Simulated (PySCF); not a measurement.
C4H6F2OSi.
Cartesian coordinates in Å at the GFN2-xTB level; atoms count from 1:
```
atom  x, y, z in Å
C1     2.8832    0.7058   -0.1731
C2     1.8391   -0.0747    0.0834
C3     0.4909    0.4826    0.3131
O4     0.2769    1.6809    0.3201
Si5   -0.9448   -0.7660    0.6208
F6    -0.5799   -2.0885   -0.2382
C7    -2.5455    0.0018   -0.0837
F8    -3.6620   -0.6473    0.4066
H9     2.7581    1.7763   -0.2172
H10    3.8719    0.3158   -0.3459
H11    1.9242   -1.1503    0.1260
H12   -1.0592   -1.2153    1.9960
H13   -2.6525    1.0529    0.1953
H14   -2.6013   -0.0743   -1.1747
```

Method used: PySCF 2.14.0, density-fitted response routines, TDDFT B3LYP/def2-SVPD, vertical, gas phase, core orbitals frozen in the response.

Ground-to-excited transition dipoles (e·a0, same axes as the geometry; the sign carries no meaning), for the states with f of 0.002 or more among the lowest 8:

```tsv
state	E (eV)	μx	μy	μz
S2	5.223	-0.575	-0.123	0.089
S3	5.350	-1.211	-0.024	0.239
S4	5.842	-0.175	0.008	0.074
S6	6.343	0.249	0.138	0.048
S8	6.644	0.222	0.201	-0.115
```

(1) What oscillator strength does each state have?

(2) Which bond between heavy atoms lies closest to the direction of the S3 transition dipole?

(3) What angle do the transition dipoles of S2 and S6 make?

(4) What peak molar absorption coefficient would the strongest computed level give as a lone Gaussian band 0.3 eV wide at half height?

## Answers

(1) f = (2/3) ΔE |μ|² with ΔE in hartree (27.2114 eV).

```csv
state,|μ|² (au),|μ| (D),f
S2,0.354,1.51,0.045
S3,1.524,3.14,0.200
S4,0.036,0.48,0.005
S6,0.083,0.73,0.013
S8,0.103,0.82,0.017
```

(2) C2–C3, at 23° from it; next C7–F8 at 29°.

(3) |cos θ| = |μa·μb| / (|μa| |μb|) = 0.91, so θ ≈ 25° (taken between 0 and 90°, since the signs are arbitrary).

(4) ε(max) = 2.175×10⁸ f / FWHM, with the width in cm⁻¹. S3: 2.175×10⁸ × 0.1997 / 2420 ≈ 18000 L mol⁻¹ cm⁻¹.

One conformer stands for the species.

Run time: the TDDFT B3LYP/def2-SVPD run behind this (14 atoms in its input) needed 1.7 min on one thread of Intel Xeon at 2.5 GHz, with a peak memory of 0.84 GiB. The host was shared, so the time is rough.
